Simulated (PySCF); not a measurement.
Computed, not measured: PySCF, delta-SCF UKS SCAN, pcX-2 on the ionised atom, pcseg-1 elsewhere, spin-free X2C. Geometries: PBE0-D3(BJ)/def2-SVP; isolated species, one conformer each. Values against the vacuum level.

(1) Order these sites by rising C 1s binding energy.
A. C4 in `[CH:1]#[C:2][Ge@H:3]([CH3:4])[SiH3:5]`
B. C6 in `[CH2:1]=[CH:2][CH2:3][BH:4][N:5]([CH3:6])[CH3:7]`
C. C1 in `[CH2:1]=[C:2]([CH3:3])[BH:4][N:5]([CH3:6])[CH3:7]`
D. C3 in `[CH3:1][GeH2:2][C:3]#[C:4][SiH3:5]`

Answers

(1) C (289.53 eV), D (289.79 eV), A (290.27 eV), B (291.55 eV).

From the lowest up, the atoms are bonded to: C (double bond) and 2 H (289.53); C (triple bond) and Ge (289.79); 3 H and Ge (290.27); N and 3 H (291.55).

1 of these hole states is spin-contaminated (⟨S²⟩ 0.86, against 0.75; counted from 0.85) and less certain.

Time and hardware: 4 timed runs behind this (inputs of 13 to 19 atoms) took 31 to 77 s of wall time each, on one thread of Arm Neoverse V1 or Arm Neoverse V2. The hosts were shared with other jobs, which can slow a run.
